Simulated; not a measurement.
Np2+, 91 electrons, occupied as [Rn] 5f5. Method: Dirac Kohn-Sham, PBEsol, spin-unpolarised, spherical densities, finite nucleus; open shells are shared between the two j in proportion to 2j + 1; Fermi nuclear charge, rms radius 5.7436 fm; computed with a radial shooting solver on a logarithmic mesh with Libxc functionals.

Radial electron density D(r) = 4 pi r^2 rho(r):

```
   r/bohr * D(r) (the largest magnitude, 178, reaches the edge; | marks zero)
0.0009779 |      *
 0.001315 |          *
 0.001768 |              *
 0.002377 |                    *
 0.003195 |                           *
 0.004262 |                                  *
  0.00573 |                                        *
 0.007703 |                                           *
  0.01036 |                                           *
  0.01392 |                                        *
  0.01872 |                                      *
  0.02517 |                                           *
  0.03384 |                                                    *
   0.0455 |                                                      *
  0.06117 |                                               *
  0.08224 |                                             *
   0.1106 |                                                     *
   0.1475 |                                              *
   0.1983 |                                 *
   0.2666 |                                      *
   0.3584 |                               *
   0.4819 |               *
   0.6479 |           *
    0.871 |        *
    1.171 |    *
    1.574 |  *
    2.117 |*
    2.846 *
    3.826 *
    5.144 *
```

D(r) has 4 maxima, at r = 0.00869, 0.0413, 0.116, 0.286 bohr, and minima at 0.0178, 0.0729, 0.205 bohr, inside which lie 2.08, 10.87, 30.13 electrons.

Time and hardware: the calculation behind this took 3.7 s of wall time on one thread (processor not recorded).
